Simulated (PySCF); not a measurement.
C2H9NOSi (SMILES CO[SiH](C)N), singlet, at a GFN2-xTB geometry; BHANDHLYP/6-31G in PySCF.

This input is right and runs as meant.

Input for PySCF:
```python
from pyscf import gto, scf, dft

mol = gto.M(
    atom='''
Si    0.312556    0.127297   -0.463401
C     1.887554   -0.915005   -0.309275
N     0.359202    1.733085    0.187368
O    -0.766951   -0.747428    0.380255
C    -2.104879   -0.430676    0.616102
H    -0.084718    0.341137   -1.859320
H     1.775878   -1.883669   -0.783731
H     2.160315   -1.088483    0.727509
H     2.718572   -0.408465   -0.789963
H     0.975346    2.407142   -0.235882
H     0.391489    1.835758    1.190471
H    -2.696511   -0.574412   -0.291392
H    -2.478071   -1.095863    1.396355
H    -2.212937    0.606617    0.938982
''',
    basis='6-31g',
    charge=0,
    spin=0,
    verbose=4,
)

mf = dft.RKS(mol)
mf.xc = 'bhandhlyp'
mf.kernel()
```

It converges to -500.89256 Eh.

Edit:
```diff
 mf = dft.RKS(mol)
-mf.xc = 'bhandhlyp'
+mf.xc = '0.5*HF + 0.5*B88 + LYP'
 mf.kernel()
```

Q: Predict the outcome of the edited job.

A: The text has no comma between exchange and correlation. The program stops before any SCF cycle: `KeyError: "LibXCFunctional: name 'LYP' not found."`.

Edit:
```diff
 mf = dft.RKS(mol)
-mf.xc = 'bhandhlyp'
+mf.xc = '50*HF + 0.5*B88, LYP'
 mf.kernel()
```

Q: Predict the outcome of the edited job.

A: Exact exchange was typed in per cent. The run ends without an error, but with the wrong result: -3425.08679 Eh against -500.89256 Eh for the correct input (-2924.19 Eh). Signs: functional in use 50*HF + 0.5*B88, LYP in place of bhandhlyp.
